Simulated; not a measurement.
Reactions of `N[SiH](O)O[SiH](N)O`.

Program: an electronic-structure code. Geometries: PBE0-D4/def2-TZVP. ΔE: electronic, gas phase. CCSD(T)/CBS adds triple-zeta CCSD(T) − MP2 to the extrapolated MP2 energy (def2 sets, frozen cores). This one scheme is used for every species. DFT in def2-TZVPP. One conformer a species, not always the lowest.

```tsv
reaction	ωB97X-V (kJ/mol)	CCSD(T)/CBS(def2) (kJ/mol)
`N[Si@H](O)O[Si@@H](N)O` + `N[SiH](F)F` → `N[SiH](O)[Si](N)(F)F` + `N[SiH](O)O`	155	162
`N[Si@H](O)O[Si@@H](N)O` + NH₃ → `N[SiH](N)O` + `N[SiH](O)O`	69	70
`N[Si@H](O)O[Si@@H](N)O` + `C=N` → `C=N[SiH](N)O` + `N[SiH](O)O`	88	89
`N[Si@H](O)O[Si@@H](N)O` + `CCl` → `N[SiH](O)CCl` + `N[SiH](O)O`	137	137
`N[Si@H](O)O[Si@@H](N)O` + `N[SiH](N)F` → `N[Si@H](O)N[Si@@H](N)F` + `N[SiH](O)O`	55	54
`N[Si@H](O)O[Si@@H](N)O` + `N[Si@@H](Cl)[Si@@H](N)Cl` → `N[Si@H](Cl)[Si@@H](N)O` + `N[Si@H](Cl)O[Si@@H](N)O`	17	18
`N[Si@H](O)O[Si@@H](N)O` + `N[SiH2]S` → `N[SiH2]S[SiH](N)O` + `N[SiH](O)O`	50	49
```

Largest T1 diagnostic: 0.012, for `C=N[SiH](N)O`.

Wall-clock times of runs on species here: PBE0-D4/def2-TZVP vibrational analysis (8 runs), 7.5 s to 2.7 min each. They ran on 2 threads of AMD EPYC 7R13 or Arm Neoverse V1 (where recorded). Some shared hosts; development build.
